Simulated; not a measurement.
No V, configuration [Rn] 5f12.

Calculated with a radial shooting solver on a logarithmic mesh with Libxc functionals: Dirac Kohn-Sham, BLYP, spin-unpolarised, spherical densities, point nucleus; open shells fill j = l - 1/2 first.

Energy parts (hartree):
part                       energy
total                 -36810.2743
kinetic                48539.0669
electron-nucleus      -98103.2028
Hartree                13337.8394
exchange-correlation    -583.9778

Orbitals (lengths in bohr, moments of r in powers of bohr; <r^-3> diverges for s and p1/2):
orbital	occ.	eigenvalue (hartree)	<r^-3>	<r^2>	<1/r>
1s1/2	2	-5514.608	-	0.0001915	151.4
2s1/2	2	-1074.136	-	0.002774	39.23
2p1/2	2	-1038.301	-	0.001864	39.00
2p3/2	4	-799.3870	51760	0.003020	25.71
3s1/2	2	-280.8934	-	0.01808	14.02
3p1/2	2	-264.7744	-	0.01608	13.87
3p3/2	4	-208.2406	13450	0.02210	10.34
3d3/2	4	-184.1324	2418	0.01636	10.24
3d5/2	6	-173.4749	1739	0.01792	9.622
4s1/2	2	-76.88661	-	0.08222	5.999
4p1/2	2	-69.44500	-	0.08104	5.871
4p3/2	4	-53.95939	3756	0.1064	4.662
4d3/2	4	-42.58737	648.3	0.1031	4.491
4d5/2	6	-39.87946	451.5	0.1107	4.271
4f5/2	6	-24.89318	118.3	0.09901	4.038
4f7/2	8	-24.13197	109.0	0.1025	3.956
5s1/2	2	-19.16146	-	0.3323	2.732
5p1/2	2	-16.06679	-	0.3531	2.613
5p3/2	4	-11.97525	985.6	0.4640	2.147
5d3/2	4	-7.53738	147.3	0.5534	1.931
5d5/2	6	-6.93563	100.5	0.5978	1.841
5f5/2	6	-2.00587	15.48	1.112	1.366
5f7/2	6	-1.91088	13.87	1.177	1.328
6s1/2	2	-4.03965	-	1.553	1.152
6p1/2	2	-3.08150	-	1.881	1.034
6p3/2	4	-2.38834	157.4	2.632	0.8424

The highest occupied level is 5f7/2 at -51.998 eV. For comparison, the ionisation energy in NIST's Atomic Spectra Database is 60 eV (theoretical). In exact Kohn-Sham theory the highest level is minus the ionisation energy, but local and semilocal functionals leave it too shallow, through self-interaction and a potential that decays too fast; potentials with the right tail come closer. The density falls to 0.001 e/bohr^3 at r = 3.13 bohr. Summed over all electrons, <r^2> = 43.75 bohr^2, which gives a Langevin (diamagnetic) susceptibility term of -34.7 x 10^-6 cm^3/mol.

Beside tabulated values, note that spin-unpolarised runs miss the spin-polarisation part of the exchange energy of open shells.

Time and hardware: the run behind this needed 0.24 s (wall time) on one thread (processor not recorded).
